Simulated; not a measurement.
Born–Oppenheimer molecular dynamics of CH7NO3Si (13 atoms, charge 0, multiplicity 1). It starts at the highest image of a converged band. Of that band: Neighbouring images differ by up to 1.7 eV, so the band resolves the path poorly. A vibrational analysis at the climbing image gives one clearly imaginary mode, 1342i cm⁻¹: a first-order saddle point.

Method: RKS PBE-D4/def2-SVP.

```yaml
ensemble: NVE (velocity Verlet)
time_step: 0.5 fs
steps_asked: 200
starting_velocities_drawn_for: 100 K
seed: 6210
```

Frames 2.5 fs apart, positions in Å.

Velocities at 5.0 fs (Å/ps):

```
N 3.16 -1.31 0.72
Si -1.62 -0.52 0.74
C -0.66 2.58 -0.32
O -2.04 -0.60 -0.11
O 0.95 0.62 -0.48
O 1.88 0.77 1.08
H 4.40 5.59 -7.96
H -5.61 -2.48 4.14
H 2.33 1.02 -10.86
H -6.95 2.16 -16.13
H 8.85 -3.75 -8.18
H -5.25 -3.42 -6.37
H -1.25 -9.70 10.60
```

```xyz
13
Properties=species:S:1:pos:R:3 time_fs=5.0 energy_less_start_eV=0.060 T=58
N 0.589 -1.942 -0.677
Si 0.201 -0.832 0.832
C -0.187 0.993 0.143
O -1.052 0.821 -0.941
O 0.979 1.625 -0.327
O -0.711 1.817 1.167
H 1.345 -1.550 -1.254
H -0.159 -2.442 -1.184
H 1.305 -2.093 0.505
H -1.197 -1.373 1.149
H -0.974 1.675 -1.430
H 1.467 1.890 0.472
H -1.511 1.355 1.507
13
Properties=species:S:1:pos:R:3 time_fs=7.5 energy_less_start_eV=0.057 T=60
N 0.598 -1.944 -0.674
Si 0.197 -0.833 0.834
C -0.188 0.997 0.143
O -1.056 0.821 -0.941
O 0.980 1.627 -0.329
O -0.707 1.819 1.170
H 1.342 -1.541 -1.277
H -0.161 -2.448 -1.178
H 1.292 -2.092 0.471
H -1.210 -1.368 1.111
H -0.957 1.661 -1.453
H 1.462 1.887 0.466
H -1.499 1.341 1.527
13
Properties=species:S:1:pos:R:3 time_fs=10.0 energy_less_start_eV=-0.038 T=127
N 0.609 -1.946 -0.671
Si 0.193 -0.833 0.836
C -0.189 0.996 0.142
O -1.060 0.823 -0.941
O 0.980 1.628 -0.332
O -0.705 1.821 1.174
H 1.310 -1.544 -1.302
H -0.135 -2.456 -1.174
H 1.244 -2.106 0.414
H -1.215 -1.366 1.078
H -0.952 1.639 -1.478
H 1.476 1.894 0.478
H -1.463 1.345 1.536
13
Properties=species:S:1:pos:R:3 time_fs=12.5 energy_less_start_eV=-0.244 T=272
N 0.621 -1.947 -0.666
Si 0.189 -0.831 0.840
C -0.189 0.991 0.142
O -1.062 0.826 -0.941
O 0.979 1.629 -0.334
O -0.703 1.823 1.176
H 1.275 -1.543 -1.334
H -0.098 -2.478 -1.168
H 1.174 -2.160 0.309
H -1.220 -1.367 1.048
H -0.954 1.621 -1.507
H 1.481 1.897 0.472
H -1.450 1.340 1.556
13
Properties=species:S:1:pos:R:3 time_fs=15.0 energy_less_start_eV=-0.528 T=472
N 0.635 -1.946 -0.662
Si 0.184 -0.825 0.847
C -0.188 0.982 0.141
O -1.063 0.830 -0.941
O 0.978 1.631 -0.335
O -0.699 1.826 1.177
H 1.261 -1.527 -1.372
H -0.065 -2.527 -1.152
H 1.115 -2.290 0.147
H -1.235 -1.371 1.012
H -0.960 1.612 -1.534
H 1.476 1.895 0.448
H -1.455 1.328 1.585
13
Properties=species:S:1:pos:R:3 time_fs=17.5 energy_less_start_eV=-0.891 T=724
N 0.644 -1.943 -0.668
Si 0.178 -0.816 0.859
C -0.188 0.972 0.139
O -1.064 0.835 -0.943
O 0.975 1.631 -0.338
O -0.697 1.827 1.178
H 1.255 -1.512 -1.388
H -0.033 -2.584 -1.123
H 1.141 -2.531 0.004
H -1.259 -1.372 0.967
H -0.966 1.608 -1.547
H 1.483 1.898 0.447
H -1.437 1.336 1.599
13
Properties=species:S:1:pos:R:3 time_fs=20.0 energy_less_start_eV=-0.715 T=603
N 0.651 -1.942 -0.677
Si 0.173 -0.806 0.874
C -0.189 0.962 0.136
O -1.064 0.840 -0.945
O 0.970 1.631 -0.341
O -0.695 1.827 1.178
H 1.255 -1.507 -1.385
H -0.014 -2.616 -1.105
H 1.220 -2.785 -0.154
H -1.285 -1.363 0.912
H -0.969 1.612 -1.541
H 1.492 1.900 0.456
H -1.411 1.351 1.606
13
Properties=species:S:1:pos:R:3 time_fs=22.5 energy_less_start_eV=-0.720 T=607
N 0.663 -1.956 -0.681
Si 0.168 -0.796 0.893
C -0.191 0.956 0.132
O -1.065 0.844 -0.949
O 0.966 1.629 -0.344
O -0.690 1.826 1.175
H 1.264 -1.507 -1.392
H -0.027 -2.594 -1.124
H 1.262 -2.884 -0.382
H -1.301 -1.342 0.849
H -0.967 1.636 -1.522
H 1.480 1.890 0.445
H -1.416 1.348 1.628
13
Properties=species:S:1:pos:R:3 time_fs=25.0 energy_less_start_eV=-0.923 T=748
N 0.681 -1.986 -0.684
Si 0.164 -0.786 0.916
C -0.194 0.952 0.125
O -1.066 0.848 -0.954
O 0.961 1.627 -0.347
O -0.686 1.824 1.172
H 1.260 -1.503 -1.410
H -0.081 -2.506 -1.178
H 1.263 -2.818 -0.613
H -1.303 -1.308 0.783
H -0.961 1.672 -1.490
H 1.464 1.877 0.436
H -1.421 1.346 1.644
13
Properties=species:S:1:pos:R:3 time_fs=27.5 energy_less_start_eV=-0.865 T=708
N 0.698 -2.018 -0.694
Si 0.160 -0.779 0.942
C -0.197 0.951 0.117
O -1.067 0.852 -0.960
O 0.955 1.624 -0.352
O -0.683 1.819 1.169
H 1.215 -1.476 -1.425
H -0.149 -2.356 -1.240
H 1.316 -2.774 -0.770
H -1.293 -1.268 0.720
H -0.958 1.707 -1.442
H 1.462 1.871 0.453
H -1.401 1.360 1.637
13
Properties=species:S:1:pos:R:3 time_fs=30.0 energy_less_start_eV=-0.796 T=659
N 0.709 -2.043 -0.714
Si 0.156 -0.773 0.969
C -0.199 0.952 0.108
O -1.067 0.858 -0.968
O 0.950 1.620 -0.357
O -0.680 1.813 1.164
H 1.138 -1.406 -1.424
H -0.182 -2.181 -1.266
H 1.432 -2.847 -0.853
H -1.283 -1.228 0.664
H -0.965 1.740 -1.393
H 1.453 1.862 0.459
H -1.394 1.366 1.631
13
Properties=species:S:1:pos:R:3 time_fs=32.5 energy_less_start_eV=-0.597 T=521
N 0.722 -2.066 -0.744
Si 0.154 -0.769 0.999
C -0.200 0.952 0.100
O -1.067 0.865 -0.976
O 0.947 1.617 -0.361
O -0.675 1.807 1.158
H 1.069 -1.308 -1.392
H -0.180 -2.053 -1.250
H 1.453 -2.879 -0.884
H -1.281 -1.195 0.619
H -0.986 1.774 -1.355
H 1.434 1.849 0.442
H -1.416 1.353 1.633
```

Of the whole run (100 fs, mean temperature of the second half 568 K): The conserved energy stayed within 0.28 meV per atom of its start (net change -0.02 meV per atom), so the integration is sound. The system heated up, since it started high on the potential surface and ran downhill. A run of 0.1 ps of so small a system gives no equilibrium averages. The orbitals stay closed-shell, which can raise the energy where a bond breaks towards radicals; this wasn't checked here.

Time of the run: 8.6 min on 2 threads of Arm Neoverse V1 (shared host), peak memory 0.16 GiB.
